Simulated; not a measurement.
Q: Ra4+, configuration [Hg] 6p4. All-electron calculation, scalar-relativistic Kohn-Sham, OLYP, spin-polarised, spherical densities, finite nucleus; open shells are filled with parallel spins first (spin-orbit coupling, left out, can overturn this in heavy ions); Fermi nuclear charge, rms radius 5.7211 fm. Program: a radial shooting solver on a logarithmic mesh with Libxc functionals. Some entries of the table are withheld. Estimate them.

orbital  occ.  eigenvalue (eV)  <r> (bohr)  <1/r> (bohr^-1)
1s up       1        -104148.4     0.01457            113.5
1s down     1        -104148.3     0.01457            113.5
2s up       1        -19182.93     0.06121            26.72
2s down     1        -19182.89     0.06121            26.72
2p up       3        -16180.85     0.05640            22.83
2p down     3        -16180.79     0.05640            22.83
3s up       1        -4789.212      0.1579            9.882
3s down     1        -4789.163      0.1579            9.882
3p up       3        -3945.261      0.1611            8.774
3p down     3        -3945.206      0.1611            8.774
3d up       5        -3160.970      0.1462            8.184
3d down     5        -3160.919      0.1462            8.184
4s up       1        -1204.020      0.3438            4.296
4s down     1        -1203.947      0.3438            4.296
4p up       3        -927.6052      0.3686            3.817
4p down     3        -927.5261      0.3685            3.818
4d up       5        -631.9361      0.3839            3.447
4d down     5        -631.8464      0.3839            3.447
4f up       7        -312.0992      0.3870            3.091
4f down     7        -312.0018      0.3870            3.092
5s up       1        -280.4792      0.7307            1.895
5s down     1        -280.3014      0.7309            1.894
5p up       3        -197.7020      0.8238            1.638
5p down     3        -197.5585      0.8235            1.638
5d up       5        -106.9687      0.9901            1.329
5d down     5        -106.6771      0.9856            1.334
6s up       1         -70.9462       1.621           0.8042
6s down     1         -69.0745       1.611           0.8132
6p up       3         -50.8396       1.926           0.6661
6p down     1         -48.6866       1.940           0.6644
5f up       0         -30.5297       1.709           0.7598
6d up       0         -29.8764       2.615           0.4875
5f down     0         -29.1270       1.704           0.7700
6d down     0         -28.5209       2.722           0.4636
7s up       0              (1)       3.372           0.3792
7s down     0              (2)       3.401           0.3730
7p up       0         -22.2749       3.924           0.3241
7p down     0         -22.0416       3.918           0.3277

A: 
(1) 7s up eigenvalue (eV): -28.0215
(2) 7s down eigenvalue (eV): -27.7698

Cost: the run behind this needed 0.43 s (wall time) on one thread (processor not recorded).
